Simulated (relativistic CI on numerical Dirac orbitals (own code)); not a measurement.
Computed by Dirac-Coulomb-Breit CI, separate exchange-only KLI orbitals for each configuration, a model potential for QED, unscaled Slater integrals (own radial code, finite nucleus).

The strongest absorption lines from the ground level of an ion, among the configurations computed and to levels below about 3800 eV (vacuum wavelength in nm, gf): 0.44474 (0.12), 0.65097 (0.99), 1.0238 (2.1), 2.4911 (1.6), 4.1497 (0.047).

(1) Which ion is it?
A. Ts81+
B. Db69+
C. Rg75+
D. Rg73+

Answers

(1) C. Rg75+ has 36 electrons and the ground level 4s²4p⁶ ¹S0; the strongest line goes to 4s²4p⁵4d ³D°1. The pattern of lines fixes the number of electrons, and along that sequence the line energies rise steadily with the charge (about as its square where n changes within one kind of shell, about linearly where n is kept but much faster in heavy ions where fine structure, which grows about as Z⁴, sets the gap, and irregularly where shells cross), which fixes Z. Configurations outside the model, such as inner-shell arrays, can give stronger lines. At this charge energies of transitions that change n are usually good to better than 1 %, and those within a shell (Δn = 0) to a few per cent.

LS names give the leading component of a level, which can be under half, so a name can repeat, a term be missing and a line seem to break the LS rules.

The run behind this took 1.3 s of wall time on one thread of Intel Xeon Platinum 8375C (Ice Lake). The host was shared with other jobs.
